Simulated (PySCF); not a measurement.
Simulated characterisation data

- GFN2-xTB geometry
- NMR shieldings at PBE0/pcSseg-1/GIAO
- couplings computed with B3LYP/pcJ-1 (spin–dipole term left out of most H,H and C,H couplings)
- run in PySCF 2.14.0 with density-fitted response routines
- equivalent nuclei averaged, single conformer, isolated molecule, non-relativistic Hamiltonian

Referencing at the same level of theory: ¹H (31.72 ppm) and ¹³C (186.93 ppm) against TMS. Multiplet labels drop J under 1 Hz and among equivalent protons, and merge close values. Unscaled 3J(H,H) run several per cent high. Splittings of carbon signals by F and P are missing where no couplings were computed. Where no couplings were computed, multiplicities follow the n + 1 count of equivalent neighbours, and m marks all less simple cases (inequivalent or close neighbours, rings, F or P nearby). One-bond C–F couplings are unscaled and too large by tens of Hz. Shifts are as computed. Against solution values, carbons near 30 ppm lie about +3 ppm off and those near 130 ppm about +5 ppm; carbons on Cl a further +6 ppm. Of 1211 compounds with measured shifts, 218 miss one by over three times the rms of a fit or turn the order of signals round; such compounds aren't used in these exercises. Carbons bonded to Cl come out too deshielded. OH and NH positions are gas-phase values without hydrogen bonding to other molecules.

Compound 1 (C₇H₈FN). ¹H NMR (500 MHz, computed): δ 7.63 (m, 1H), 7.22 (m, 1H), 7.20 (d, 1H), 7.16 (m, 1H), 3.82 (s, 2H), 0.73 (br s, 2H). ¹³C{¹H} NMR (computed): δ 173.7 (C), 156.2 (C), 136.7 (CH), 127.4 (CH), 119.5 (CH), 119.1 (CH), 54.1 (CH2). Structure: SMILES NCc1cccc(F)c1.

Compound 2 (C₅H₇FO). ¹H NMR (500 MHz, computed): δ 7.10 (ddt, J = 12.2, 9.7, 5.9 Hz, 1H), 6.02 (ddt, J = 12.2, 6.2, 3.7 Hz, 1H), 3.00 (qdd, J = 8.2, 5.9, 3.7 Hz, 2H), 1.23 (t, J = 8.2 Hz, 3H). ¹³C{¹H} NMR (computed): δ 177.1 (d, J = 20.2 Hz), 165.1 (d, J = 392.2 Hz), 121.0 (d, J = 75.3 Hz), 29.4, 15.4. Structure: SMILES C(/CC)=C/C(=O)F.

Compound 3 (C₈H₆ClN₃). ¹H NMR (500 MHz, computed): δ 8.20 (s, 2H), 7.79 (d, 2H), 7.61 (d, 2H). ¹³C{¹H} NMR (computed): δ 145.3, 143.2, 138.8, 137.0, 127.0. Structure: SMILES C1=CC(Cl)=CC=C1N1C=NN=C1.

Wall time of the runs: PBE0/pcSseg-1 NMR shielding (3 runs, 14 to 18 atoms), 28 to 65 s each; B3LYP/pcJ-1 indirect spin-spin coupling (14 atoms), 2 min. They ran on one thread of Arm Neoverse V1 (where recorded). The times give a sense of scale, and aren't a controlled comparison. Some hosts were shared, so the times are rough.
